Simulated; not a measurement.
Input (B3LYP-D3(BJ)/def2-TZVP):

Input:
```yaml
crystal:
  periodic: [false, false, false]
  atoms:
    - {symbol: Si, position_ang: [-0.21661019, 0.51504479, -0.19562472]}
    - {symbol: F, position_ang: [1.42761273, 0.28030563, 0.25640439]}
    - {symbol: H, position_ang: [-0.28300549, -0.65454781, -1.17798046]}
    - {symbol: H, position_ang: [-0.82059814, -0.16031196, 1.03488769]}
basis:
  gaussian:
    orbitals: def2-TZVP
hamiltonian:
  xc: b3lyp
  dispersion: d3bj
total_charge: -1
relax: {f_tol: 0.002, max_steps: 150}
```

End of the output:

```
reference -10630.42655339 eV, -390.6609702753 hartree; 13, 13 occupied and 67, 67 virtual orbitals, 505 factors
relax step   7: F+E_penalty+E_count = -10630.50060845 eV  Δ(F+E_penalty+E_count) = -5.214e-6 eV  max|allowed force component| = 1.548e-4 eV/Å  Δτ_max = 0.0006 Å  (17 SCF iters, accepted)
integrals: 0.01 GiB planned
505 factors; their error is unknown
mean field: 0.16 GiB planned
mean field evaluation 64: about -10630.4263 eV, gradient 9.5e-5 eV
mean field -10630.42634692 eV, -390.6609626876 hartree, gradient 3.5e-5 eV, S^2 0.000000; 1 other end points of the search recorded, 0 dependent functions left out
the calculation of the forces begins
reference -10630.42655339 eV, -390.6609702753 hartree; 13, 13 occupied and 67, 67 virtual orbitals, 505 factors
Total energy: -10630.50081493 eV, -390.6636993362 hartree
Atom 0 at    -0.174816     0.557461    -0.195125 Å, force    -0.000155    -0.000088    -0.000018 eV/Å
Atom 1 at     1.453126     0.303102     0.257383 Å, force     0.000076    -0.000031     0.000026 eV/Å
Atom 2 at    -0.327366    -0.677033    -1.134006 Å, force     0.000040     0.000059    -0.000006 eV/Å
Atom 3 at    -0.843546    -0.203039     0.989435 Å, force     0.000039     0.000060    -0.000002 eV/Å
Dipole moment:     0.277564    -0.037923     0.075937 e Å
```

It need not be the lowest isomer of its formula. Whether it binds its extra electron was not tested at this geometry.
